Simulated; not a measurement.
All-electron atom: Pm III in [Xe] 4f5. Calculated with a radial shooting solver on a logarithmic mesh with Libxc functionals: non-relativistic Kohn-Sham, Wu-Cohen GGA, spin-polarised, spherical densities, point nucleus; open shells are filled with parallel spins first (spin-orbit coupling, left out, can overturn this in heavy ions); relativity is left out, which matters for an element this heavy.

Unscreened Slater integrals over Kohn-Sham orbitals (hartree). They are taken over the spin-up orbitals. Empty in this configuration: 5d.

| integral | value |
|---|---|
| F0(4f,4f) | 0.97646 |
| F2(4f,4f) | 0.45378 |
| F4(4f,4f) | 0.28267 |
| F6(4f,4f) | 0.20279 |
| F0(4f,5p) | 0.62993 |
| F2(4f,5p) | 0.22103 |
| G2(4f,5p) | 0.12055 |
| G4(4f,5p) | 0.091950 |
| F0(4f,5s) | 0.68831 |
| G3(4f,5s) | 0.12885 |
| F0(4f,4d) | 1.1141 |
| F2(4f,4d) | 0.52546 |
| F4(4f,4d) | 0.33346 |
| G1(4f,4d) | 0.61816 |
| G3(4f,4d) | 0.38599 |
| G5(4f,4d) | 0.27230 |
| F0(4f,5d) | 0.46443 |
| F2(4f,5d) | 0.12100 |
| F4(4f,5d) | 0.060541 |
| G1(4f,5d) | 0.064347 |
| G3(4f,5d) | 0.049759 |
| G5(4f,5d) | 0.037338 |
| F0(5p,5p) | 0.52878 |
| F2(5p,5p) | 0.28534 |
| F0(5p,5s) | 0.55780 |
| G1(5p,5s) | 0.38163 |
| F0(5p,4d) | 0.66426 |
| F2(5p,4d) | 0.18039 |
| G1(5p,4d) | 0.048816 |
| G3(5p,4d) | 0.047846 |
| F0(5p,5d) | 0.42300 |
| F2(5p,5d) | 0.20401 |
| G1(5p,5d) | 0.24013 |
| G3(5p,5d) | 0.14786 |
| F0(5s,5s) | 0.59333 |
| F0(5s,4d) | 0.73276 |
| G2(5s,4d) | 0.067496 |
| F0(5s,5d) | 0.43609 |
| G2(5s,5d) | 0.16085 |
| F0(4d,4d) | 1.3092 |
| F2(4d,4d) | 0.66658 |
| F4(4d,4d) | 0.44585 |
| F0(4d,5d) | 0.47876 |
| F2(4d,5d) | 0.087146 |
| F4(4d,5d) | 0.035179 |
| G0(4d,5d) | 0.018186 |
| G2(4d,5d) | 0.021690 |
| G4(4d,5d) | 0.017832 |
| F0(5d,5d) | 0.36490 |
| F2(5d,5d) | 0.18974 |
| F4(5d,5d) | 0.12496 |

Derived for the open shells (J is the average intra-shell exchange parameter used in DFT+U). 4f: F4/F2 = 0.623, F6/F2 = 0.447, J = (286 F2 + 195 F4 + 250 F6)/6435 = 0.03661 hartree.

Run time: the calculation behind this needed 0.27 s on one thread (processor not recorded).
